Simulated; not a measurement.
Input:

```yaml
crystal:
  periodic: [false, false, false]
  atoms:
    - { symbol: Zr, position_ang: [0.0, 0.0, 0.0] }
    - { symbol: F, position_ang: [0.0, 0.0, 2.33] }
    - { symbol: F, position_ang: [1.8671, 0.0, -0.6593] }
    - { symbol: F, position_ang: [-0.9326, 1.6157, -0.6593] }
    - { symbol: F, position_ang: [-0.9326, -1.6157, -0.6593] }
    - { symbol: "N", position_ang: [-2.382, 0.0, 0.7915] }
    - { symbol: H, position_ang: [-3.102, -0.6071, 0.3052] }
    - { symbol: H, position_ang: [-2.6678, 0.6071, 1.612] }
    - { symbol: H, position_ang: [-1.3611, 0.0, 1.9863] }
basis:
  gaussian: { orbitals: def2-SVP }
hamiltonian:
  xc: cam_b3lyp
  dispersion: d4
relax:
  f_tol: 0.15
  max_steps: 25
  restrain:
    - { distance: [0, 5], at: 2.21, k: 30.0 }
    - { distance: [8, 1], at: 0.92, k: 30.0 }
    - { distance: [0, 1], at: 3.18, k: 30.0 }
    - { distance: [8, 5], at: 2.26, k: 30.0 }
```

Launched with:

```bash
$ dft run input.yaml --threads 4 --pin off --max-ram 5120MiB --backend cpu --events-out ev --progress --plain --runs-dir out
```

Hardware: 4 threads of Arm Neoverse V1 (shared host).

**Question.** Roughly how long does this run take, and how much memory?

**Answer.** 42 s, with a peak of 0.33 GiB, for 18 ionic steps.
